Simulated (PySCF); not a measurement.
Al(GeH3)(OH)2 (AlGeH5O2), SMILES [OH][Al]([OH])[GeH3]. Atoms are numbered in the order given.

```xyz
9

Al    -0.9747     0.1812     0.4122
Ge     1.2421    -0.2282    -0.5302
H      1.4701    -1.7279    -0.8110
H      1.4563     0.5264    -1.8565
H      2.3588     0.2158     0.4373
O     -1.3770    -0.6077     1.8647
H     -2.1857    -0.5699     2.3760
O     -2.0297     1.2329    -0.4094
H     -2.9205     1.4992    -0.1800
```

Geometry: PBE0-D3(BJ)/def2-SVP. The structure was generated by enumeration; whether it is a known compound was not checked. Other conformers were not sampled.

The numbers are results of PySCF with HF/def2-TZVP, not measurements.

ESP charges are fitted to the potential on shells at 1.4 to 2.0 van der Waals radii. Atomic charges (e):

| atom | ESP fit | Mulliken | Löwdin | meta-Löwdin | IAO |
|---|---|---|---|---|---|
| Al1 | 1.13 | 0.90 | -0.08 | 1.12 | 1.22 |
| Ge2 | [?] | -0.13 | 0.28 | 0.16 | 0.21 |
| H3 | -0.07 | -0.02 | -0.07 | -0.09 | -0.12 |
| H4 | -0.07 | -0.02 | -0.07 | -0.10 | -0.12 |
| H5 | -0.07 | -0.02 | -0.07 | -0.09 | -0.12 |
| O6 | [?] | -0.69 | -0.18 | -0.85 | -0.90 |
| H7 | [?] | 0.33 | 0.18 | 0.35 | 0.37 |
| O8 | [?] | -0.68 | -0.18 | -0.85 | -0.90 |
| H9 | [?] | 0.33 | 0.18 | 0.35 | 0.37 |

Problem. Fill in the missing entries. (The exact figures need the calculation; the answer reports its results.)

Solution. 
- Ge2, ESP fit: 0.05
- O6, ESP fit: -0.94
- H7, ESP fit: 0.46
- O8, ESP fit: -0.94
- H9, ESP fit: 0.46
